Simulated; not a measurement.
Born–Oppenheimer molecular dynamics of CH$_{10}$BNSi (14 atoms, charge 0, multiplicity 1). It starts from a rough guess of a transition structure, not a stationary point.

The calculation used UKS BHLYP/STO-3G.

```json
{"ensemble": "NVE (velocity Verlet)", "time step": "0.5 fs", "steps asked": "150", "starting velocities drawn for": "1000 K", "seed": "43707"}
```

Frames 0.5 fs apart, positions in Å, forces in eV/Å.

Velocities at 40 fs (Å/ps):

```
B -8.37 -1.89 7.94
N 3.27 -8.16 4.73
C -4.72 8.11 11.70
H 34.27 -76.20 6.83
H -22.80 2.98 23.65
H -47.61 2.21 -53.55
Si 2.69 -0.11 -6.06
H 68.45 -16.54 17.18
H -2.36 -46.12 4.38
H -2.49 35.29 -92.69
H 19.79 25.93 -31.66
H 21.20 20.13 14.70
H -25.33 57.51 -11.03
H -17.56 35.05 0.85
```

```xyz
14
Properties=species:S:1:pos:R:3:forces:R:3 time_fs=40 energy_less_start_eV=-0.844 T=1549
B -0.534 0.296 0.749 1.78 2.55 1.75
N 0.834 -0.567 0.404 1.09 -3.14 -5.26
C 0.460 -1.967 -0.275 1.22 -1.88 4.90
H -1.419 -0.436 0.879 -0.30 -0.21 -0.80
H -0.164 0.593 1.897 -1.04 0.37 -1.77
H 1.353 -0.280 -0.632 -0.40 0.51 5.51
Si -0.500 1.954 -0.579 0.37 -2.46 0.28
H 1.370 -0.823 1.354 -0.16 1.25 -3.34
H 0.156 -2.588 0.664 0.07 0.86 -2.61
H -0.352 -1.773 -0.931 -1.20 0.09 -0.84
H 1.293 -2.545 -0.802 -0.86 1.52 0.83
H -1.595 2.886 -0.382 0.61 -0.05 -0.16
H 0.828 2.560 -0.363 -1.08 0.08 -0.28
H -0.490 1.561 -2.046 -0.09 0.51 1.80
14
Properties=species:S:1:pos:R:3:forces:R:3 time_fs=40.5 energy_less_start_eV=-0.740 T=1483
B -0.538 0.295 0.753 1.73 2.19 1.84
N 0.835 -0.571 0.406 1.32 -2.93 -4.93
C 0.458 -1.963 -0.268 0.42 -2.04 3.39
H -1.402 -0.474 0.882 -0.22 0.11 -0.83
H -0.177 0.595 1.907 -1.02 0.34 -1.87
H 1.329 -0.278 -0.652 -0.26 0.44 5.69
Si -0.498 1.954 -0.582 0.22 -2.21 0.50
H 1.404 -0.830 1.358 -0.56 1.38 -3.76
H 0.155 -2.610 0.663 0.04 1.11 -2.76
H -0.355 -1.755 -0.978 -0.07 -0.23 0.39
H 1.302 -2.530 -0.817 -1.10 1.60 1.15
H -1.584 2.896 -0.374 0.56 -0.12 -0.17
H 0.814 2.589 -0.368 -0.99 -0.05 -0.27
H -0.498 1.579 -2.043 -0.05 0.41 1.62
14
Properties=species:S:1:pos:R:3:forces:R:3 time_fs=41 energy_less_start_eV=-0.699 T=1458
B -0.542 0.295 0.757 1.61 1.77 1.83
N 0.837 -0.576 0.407 1.39 -2.69 -4.61
C 0.455 -1.959 -0.261 -0.22 -2.03 1.86
H -1.386 -0.513 0.882 -0.12 0.47 -0.85
H -0.192 0.598 1.912 -0.96 0.32 -1.86
H 1.304 -0.275 -0.659 -0.07 0.41 5.67
Si -0.497 1.953 -0.585 0.06 -1.96 0.79
H 1.437 -0.833 1.354 -0.87 1.45 -3.95
H 0.154 -2.630 0.656 0.00 1.26 -2.74
H -0.358 -1.738 -1.025 0.82 -0.52 1.52
H 1.308 -2.511 -0.829 -1.23 1.58 1.40
H -1.571 2.906 -0.368 0.48 -0.18 -0.17
H 0.798 2.618 -0.375 -0.87 -0.16 -0.24
H -0.507 1.598 -2.037 -0.03 0.29 1.36
14
Properties=species:S:1:pos:R:3:forces:R:3 time_fs=41.5 energy_less_start_eV=-0.741 T=1486
B -0.545 0.295 0.762 1.45 1.30 1.69
N 0.839 -0.581 0.407 1.31 -2.43 -4.25
C 0.453 -1.956 -0.254 -0.63 -1.88 0.41
H -1.370 -0.550 0.881 -0.02 0.85 -0.85
H -0.209 0.601 1.913 -0.88 0.33 -1.75
H 1.278 -0.272 -0.652 0.17 0.40 5.44
Si -0.496 1.953 -0.588 -0.10 -1.72 1.15
H 1.468 -0.833 1.340 -1.08 1.45 -3.93
H 0.153 -2.646 0.642 -0.08 1.30 -2.54
H -0.359 -1.722 -1.067 1.43 -0.75 2.45
H 1.311 -2.489 -0.837 -1.26 1.48 1.56
H -1.557 2.915 -0.361 0.38 -0.23 -0.17
H 0.779 2.646 -0.382 -0.70 -0.25 -0.21
H -0.516 1.618 -2.027 -0.01 0.15 1.01
14
Properties=species:S:1:pos:R:3:forces:R:3 time_fs=42 energy_less_start_eV=-0.873 T=1569
B -0.548 0.295 0.768 1.27 0.81 1.42
N 0.842 -0.587 0.407 1.06 -2.17 -3.77
C 0.451 -1.954 -0.246 -0.85 -1.60 -0.91
H -1.354 -0.585 0.877 0.06 1.23 -0.84
H -0.229 0.606 1.910 -0.76 0.35 -1.53
H 1.254 -0.267 -0.632 0.47 0.46 4.95
Si -0.494 1.952 -0.591 -0.25 -1.50 1.57
H 1.496 -0.830 1.317 -1.20 1.40 -3.72
H 0.152 -2.659 0.622 -0.18 1.23 -2.19
H -0.356 -1.708 -1.104 1.79 -0.92 3.16
H 1.311 -2.463 -0.842 -1.19 1.30 1.64
H -1.543 2.924 -0.355 0.27 -0.27 -0.16
H 0.759 2.674 -0.390 -0.51 -0.33 -0.18
H -0.526 1.638 -2.015 0.01 0.01 0.58
14
Properties=species:S:1:pos:R:3:forces:R:3 time_fs=42.5 energy_less_start_eV=-1.069 T=1694
B -0.551 0.296 0.773 1.10 0.32 1.02
N 0.845 -0.593 0.406 0.60 -1.96 -3.09
C 0.448 -1.951 -0.239 -0.91 -1.17 -2.11
H -1.338 -0.617 0.871 0.09 1.57 -0.81
H -0.250 0.611 1.903 -0.61 0.39 -1.20
H 1.230 -0.261 -0.600 0.84 0.60 4.11
Si -0.493 1.951 -0.593 -0.38 -1.29 2.03
H 1.521 -0.823 1.285 -1.20 1.30 -3.32
H 0.150 -2.669 0.596 -0.31 1.05 -1.71
H -0.349 -1.696 -1.134 1.95 -1.04 3.66
H 1.309 -2.434 -0.843 -1.01 1.05 1.62
H -1.527 2.932 -0.350 0.13 -0.30 -0.15
H 0.738 2.701 -0.398 -0.30 -0.39 -0.14
H -0.535 1.658 -2.001 0.01 -0.14 0.09
14
Properties=species:S:1:pos:R:3:forces:R:3 time_fs=43 energy_less_start_eV=-1.275 T=1823
B -0.553 0.297 0.779 0.93 -0.14 0.49
N 0.847 -0.599 0.404 -0.11 -1.85 -2.12
C 0.446 -1.949 -0.232 -0.87 -0.58 -3.19
H -1.321 -0.645 0.864 0.09 1.87 -0.76
H -0.273 0.617 1.893 -0.44 0.46 -0.76
H 1.209 -0.254 -0.558 1.29 0.89 2.80
Si -0.492 1.950 -0.596 -0.50 -1.11 2.52
H 1.543 -0.813 1.244 -1.05 1.13 -2.71
H 0.148 -2.677 0.567 -0.47 0.73 -1.09
H -0.338 -1.686 -1.154 1.94 -1.10 3.97
H 1.304 -2.402 -0.841 -0.73 0.73 1.52
H -1.512 2.939 -0.345 -0.02 -0.31 -0.12
H 0.716 2.727 -0.406 -0.07 -0.43 -0.10
H -0.544 1.678 -1.988 0.01 -0.29 -0.44
14
Properties=species:S:1:pos:R:3:forces:R:3 time_fs=43.5 energy_less_start_eV=-1.416 T=1911
B -0.555 0.298 0.785 0.78 -0.56 -0.15
N 0.850 -0.606 0.402 -1.12 -1.92 -0.77
C 0.443 -1.947 -0.226 -0.73 0.15 -4.11
H -1.305 -0.668 0.855 0.04 2.11 -0.70
H -0.296 0.624 1.881 -0.26 0.54 -0.24
H 1.190 -0.244 -0.510 1.85 1.39 0.95
Si -0.490 1.949 -0.598 -0.60 -0.95 3.00
H 1.563 -0.800 1.198 -0.72 0.90 -1.87
H 0.144 -2.683 0.534 -0.67 0.31 -0.40
H -0.322 -1.679 -1.165 1.80 -1.11 4.11
H 1.297 -2.369 -0.834 -0.34 0.35 1.31
H -1.496 2.946 -0.340 -0.18 -0.32 -0.09
H 0.694 2.752 -0.414 0.16 -0.47 -0.07
H -0.553 1.697 -1.975 -0.01 -0.43 -0.96
14
Properties=species:S:1:pos:R:3:forces:R:3 time_fs=44 energy_less_start_eV=-1.427 T=1917
B -0.557 0.298 0.791 0.67 -0.91 -0.86
N 0.852 -0.613 0.400 -2.42 -2.19 0.84
C 0.440 -1.945 -0.221 -0.54 0.96 -4.82
H -1.288 -0.687 0.843 -0.05 2.28 -0.63
H -0.321 0.632 1.868 -0.07 0.64 0.34
H 1.176 -0.232 -0.459 2.46 2.15 -1.34
Si -0.489 1.948 -0.600 -0.67 -0.83 3.41
H 1.581 -0.785 1.147 -0.19 0.59 -0.83
H 0.139 -2.688 0.501 -0.87 -0.19 0.32
H -0.301 -1.675 -1.167 1.53 -1.06 4.06
H 1.290 -2.335 -0.825 0.13 -0.07 1.02
H -1.481 2.952 -0.335 -0.35 -0.32 -0.06
H 0.672 2.776 -0.423 0.39 -0.49 -0.04
H -0.562 1.715 -1.965 -0.03 -0.55 -1.43
14
Properties=species:S:1:pos:R:3:forces:R:3 time_fs=44.5 energy_less_start_eV=-1.304 T=1842
B -0.559 0.299 0.797 0.60 -1.19 -1.57
N 0.854 -0.621 0.398 -3.83 -2.55 2.36
C 0.437 -1.943 -0.216 -0.27 1.73 -5.23
H -1.272 -0.700 0.831 -0.18 2.36 -0.55
H -0.346 0.642 1.857 0.10 0.75 0.92
H 1.168 -0.214 -0.412 2.97 3.03 -3.62
Si -0.488 1.947 -0.602 -0.71 -0.74 3.72
H 1.599 -0.769 1.094 0.54 0.24 0.36
H 0.132 -2.694 0.469 -1.05 -0.68 0.97
H -0.277 -1.674 -1.158 1.13 -0.96 3.80
H 1.282 -2.301 -0.812 0.68 -0.51 0.66
H -1.466 2.957 -0.331 -0.51 -0.32 -0.02
H 0.651 2.798 -0.432 0.60 -0.52 -0.01
H -0.571 1.732 -1.958 -0.05 -0.63 -1.79
14
Properties=species:S:1:pos:R:3:forces:R:3 time_fs=45 energy_less_start_eV=-1.139 T=1741
B -0.561 0.299 0.802 0.59 -1.35 -2.20
N 0.856 -0.628 0.396 -4.98 -2.63 3.17
C 0.433 -1.940 -0.213 0.07 2.27 -5.23
H -1.256 -0.708 0.817 -0.35 2.36 -0.46
H -0.370 0.654 1.847 0.23 0.83 1.43
H 1.167 -0.189 -0.373 3.12 3.66 -5.15
Si -0.487 1.946 -0.603 -0.74 -0.68 3.86
H 1.617 -0.752 1.042 1.35 -0.13 1.52
H 0.123 -2.702 0.439 -1.16 -1.05 1.46
H -0.250 -1.674 -1.141 0.58 -0.78 3.28
H 1.277 -2.268 -0.799 1.24 -0.95 0.28
H -1.453 2.961 -0.326 -0.67 -0.32 0.01
H 0.631 2.820 -0.441 0.78 -0.55 0.01
H -0.580 1.748 -1.955 -0.07 -0.69 -1.99
14
Properties=species:S:1:pos:R:3:forces:R:3 time_fs=45.5 energy_less_start_eV=-1.044 T=1680
B -0.562 0.299 0.807 0.66 -1.36 -2.67
N 0.856 -0.637 0.395 -5.38 -1.95 2.90
C 0.430 -1.937 -0.210 0.55 2.41 -4.72
H -1.241 -0.710 0.802 -0.56 2.26 -0.38
H -0.394 0.668 1.842 0.32 0.87 1.78
H 1.173 -0.155 -0.346 2.69 3.56 -5.31
Si -0.486 1.945 -0.604 -0.77 -0.62 3.83
H 1.640 -0.736 0.993 2.02 -0.48 2.43
H 0.110 -2.712 0.413 -1.17 -1.19 1.71
H -0.222 -1.677 -1.115 -0.16 -0.51 2.44
H 1.274 -2.237 -0.785 1.74 -1.37 -0.09
H -1.442 2.965 -0.322 -0.80 -0.33 0.05
H 0.614 2.840 -0.450 0.93 -0.59 0.03
H -0.590 1.761 -1.957 -0.07 -0.71 -2.00
```

Of the whole run (75 fs, mean temperature of the second half 1547 K): The conserved energy stayed within 1.5 meV per atom of its start (net change -0.25 meV per atom), so the integration is sound. The kinetic energy rose, since the run started high on the potential surface and went downhill. A run of 0.075 ps of so small a system gives no equilibrium averages. The orbitals were unrestricted but ended closed-shell. Limits of this set-up: minimal basis.

Time of the run: 14 min on 1 thread of Arm Neoverse N1 (shared host), peak memory 0.13 GiB.
